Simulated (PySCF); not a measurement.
Isomers of C6H8OSSi, one GFN2-xTB conformer each. Single-point energies are computed at PBE0/pcSseg-1 (PySCF, gas phase, no added dispersion term), electronic only.

| SMILES | GFN2-xTB relative energy (kcal/mol) |
| --- | --- |
| C=Cc1cc(S[SiH3])co1 | 38.6 |
| C#CC(=C)[SiH2]OC(C)=S | 69.6 |
| O=c1ccscc1C[SiH3] | 56.0 |
| C#C[Si@H](OC=C)SC=C | 77.3 |
| [SiH3]Oc1ccccc1S | 0.0 |

Conformers: `[CH2:1]=[CH:2][c:3]1[cH:4][c:5]([S:6][SiH3:7])[cH:8][o:9]1` with C1–C2–C3–C4 179°, C4–C5–S6–Si7 -1°; `[CH:1]#[C:2][C:3](=[CH2:4])[SiH2:5][O:6][C:7]([CH3:8])=[S:9]` with C2–C3–Si5–O6 -20°, C3–Si5–O6–C7 176°, Si5–O6–C7–C8 179°; `[O:1]=[c:2]1[cH:3][cH:4][s:5][cH:6][c:7]1[CH2:8][SiH3:9]` with C6–C7–C8–Si9 104°; `[CH:1]#[C:2][Si@H:3]([O:4][CH:5]=[CH2:6])[S:7][CH:8]=[CH2:9]` with C2–Si3–O4–C5 62°, Si3–O4–C5–C6 -6°, C2–Si3–S7–C8 -55°, Si3–S7–C8–C9 -168°; `[SiH3:1][O:2][c:3]1[cH:4][cH:5][cH:6][cH:7][c:8]1[SH:9]` with Si1–O2–C3–C4 0°, C7–C8–S9–H 180°.

Task: What does PBE0/pcSseg-1 give for the same structures?

Result: 
| SMILES | PBE0/pcSseg-1 E (Eh) | PBE0/pcSseg-1 (kcal/mol) | GFN2-xTB (kcal/mol) | point group |
| --- | --- | --- | --- | --- |
| [SiH3]Oc1ccccc1S | -995.69448 | 0.0 | 0.0 | Cs |
| O=c1ccscc1C[SiH3] | -995.65407 | 25.4 | 56.0 | C1 |
| C=Cc1cc(S[SiH3])co1 | -995.64318 | 32.2 | 38.6 | near Cs |
| C#C[Si@H](OC=C)SC=C | -995.61291 | 51.2 | 77.3 | C1 |
| C#CC(=C)[SiH2]OC(C)=S | -995.60771 | 54.4 | 69.6 | C1 |

Both levels put the same isomer lowest; measured from each level's own lowest isomer, the values differ by up to 30.6 kcal/mol (O=c1ccscc1C[SiH3]: 56.0 against 25.4). As drawn, the lowest has an aromatic ring and an S–H bond, which the highest lacks; the highest has a C≡C bond, an Si–C bond and a C=S bond, which the lowest lacks.

Task: Which frontier levels, dipoles and rotational constants go with these structures?

Result: 
```tsv
SMILES	HOMO (eV, PBE0/pcSseg-1)	LUMO (eV)	dipole (D)	A, B, C (MHz)
[SiH3]Oc1ccccc1S	-6.17	-0.34	2.22	1561, 996.7, 612.6
O=c1ccscc1C[SiH3]	-6.80	-1.64	3.30	2163, 807.7, 645.7
C=Cc1cc(S[SiH3])co1	-6.00	-1.02	1.72	3072, 588.7, 496.9
C#C[Si@H](OC=C)SC=C	-6.58	-0.85	2.19	2134, 690.6, 548.6
C#CC(=C)[SiH2]OC(C)=S	-6.69	-1.56	2.18	2167, 686.1, 534.7
```

Run times: 5 timed runs behind this (PBE0/pcSseg-1 NMR shielding; inputs of 17 atoms) needed 44 s to 2.8 min of wall time each (median 66 s), on one thread of various Arm Neoverse and Intel Xeon processors. The hosts were shared with other jobs, which can slow a run.
